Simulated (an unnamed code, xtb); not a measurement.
One start, two levels: H10Si5 (intended: SMILES [SiH2]1[SiH2][SiH2][SiH2][SiH2]1), unrefined distance-geometry conformer 2.

```xyz
15

Si     0.6568     1.7324     0.0830
Si    -1.3832     1.0931    -0.5233
Si    -1.4089    -1.1397    -0.4097
Si     0.3526    -1.5657     0.9029
Si     1.8331    -0.1609    -0.0314
H      0.6114     2.1546     1.4829
H      1.1968     2.7810    -0.7737
H     -2.4230     1.5956     0.3907
H     -1.6528     1.5139    -1.9114
H     -2.6541    -1.6505     0.1493
H     -1.1027    -1.6636    -1.7384
H      0.7849    -2.9507     0.8317
H      0.1079    -1.0953     2.2696
H      2.0015    -0.5419    -1.4318
H      3.0796    -0.1021     0.7097
```
Charge 0, spin multiplicity 1.

With GFN2-xTB (xtb) the first stationary point (minimum) lies 71.4 kJ/mol below the start; the intended bonds are there; the ring is almost planar, essentially D5h (C2v within the symmetry tolerance).

Task: What does PBE0/def2-TZVP, restricted in the unnamed code give from the same start?

Result: The same connectivity: the first stationary point (very flat minimum (lowest mode 8 cm⁻¹; its symmetry is not resolved)) lies 55.5 kJ/mol below the start; the intended bonds are there; point group C2.
Distances (Å): Si1–Si2 2.358, Si1–Si5 2.347, Si1–H6 1.491, Si1–H7 1.489, Si2–Si3 2.357, Si2–H8 1.490, Si2–H9 1.489, Si3–Si4 2.346, Si3–H10 1.489, Si3–H11 1.491, Si4–Si5 2.344, Si4–H12 1.489, Si4–H13 1.491, Si5–H14 1.491 (the first ones only); angles (°): Si2–Si1–Si5 105.0, Si2–Si1–H6 108.8, Si2–Si1–H7 112.6, Si5–Si1–H6 108.7, Si5–Si1–H7 113.3, H6–Si1–H7 108.4, Si1–Si2–Si3 105.9, Si1–Si2–H8 110.3, Si1–Si2–H9 111.1, Si3–Si2–H8 110.9, Si3–Si2–H9 110.5, H8–Si2–H9 108.2, Si2–Si3–Si4 104.8, Si2–Si3–H10 112.7 (the first ones only).  Bonds are judged by distance (1.2 times the sum of covalent radii, 1.32 for bridging hydrogen, 1.5 where pieces are held stiffly; atoms across a flat four-ring of two O, N, S or halogen bridges, and doubly bridged s-block atoms, are not joined).
